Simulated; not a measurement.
The numbers below are computed, except where a source is named.
Ionisation ladder of cerium, from Ce XII to Ce XXI. Each ion is in the ground configuration listed by NIST, and IE = E(next ion) - E(this ion). Level of theory: scalar-relativistic Kohn-Sham, SCAN, spin-unpolarised, spherical densities, finite nucleus; meta-GGA in the generalised Kohn-Sham scheme; Fermi nuclear charge, rms radius 4.8771 fm (a radial shooting solver on a logarithmic mesh with Libxc functionals).

Ce XII: configuration [Kr] 4d10 5s1; IE, Delta-SCF (eV) 191.50; <r> HOMO (bohr) 1.31; IE, NIST (eV) 192.2; kind semi-emp.; error (eV) -0.7
Ce XIII: configuration [Kr] 4d10; IE, Delta-SCF (eV) 314.88; <r> HOMO (bohr) 0.716; IE, NIST (eV) 312; kind theory; error (eV) +2.9
Ce XIV: configuration [Kr] 4d9; IE, Delta-SCF (eV) 345.22; <r> HOMO (bohr) 0.705; IE, NIST (eV) 340; kind theory; error (eV) +5.2
Ce XV: configuration [Kr] 4d8; IE, Delta-SCF (eV) 376.26; <r> HOMO (bohr) 0.694; IE, NIST (eV) 371; kind theory; error (eV) +5.3
Ce XVI: configuration [Kr] 4d7; IE, Delta-SCF (eV) 407.97; <r> HOMO (bohr) 0.684; IE, NIST (eV) 403; kind theory; error (eV) +5.0
Ce XVII: configuration [Kr] 4d6; IE, Delta-SCF (eV) 440.34; <r> HOMO (bohr) 0.675; IE, NIST (eV) 435; kind theory; error (eV) +5.3
Ce XVIII: configuration [Kr] 4d5; IE, Delta-SCF (eV) 473.36; <r> HOMO (bohr) 0.665; IE, NIST (eV) 472; kind theory; error (eV) +1.4
Ce XIX: configuration [Kr] 4d4; IE, Delta-SCF (eV) 507.03; <r> HOMO (bohr) 0.656; IE, NIST (eV) 509; kind theory; error (eV) -2.0
Ce XX: configuration [Kr] 4d3; IE, Delta-SCF (eV) 541.28; <r> HOMO (bohr) 0.648; IE, NIST (eV) 543; kind theory; error (eV) -1.7
Ce XXI: configuration [Kr] 4d2; IE, Delta-SCF (eV) 576.09; <r> HOMO (bohr) 0.639; IE, NIST (eV) 579; kind theory; error (eV) -2.9

Reference values: NIST Atomic Spectra Database (exp. = measured, semi-emp. = semi-empirical, theory = theoretical value adopted there). The ionisation energy per charge of the ion left behind rises most, in proportion, at Ce XIII ([Kr] 4d10), from 15.958 to 24.221 eV. Spin polarisation and multiplet splitting are left out, so open shells lie too high by an amount that depends on their filling. Spin-orbit splitting is averaged out at the scalar-relativistic level.

Beside tabulated values, note that spin-unpolarised runs miss the spin-polarisation part of the exchange energy of open shells.

Cost: 11 timed runs behind this took 0.09 to 0.12 s of wall time each (median 0.1 s), on one thread (processor not recorded).
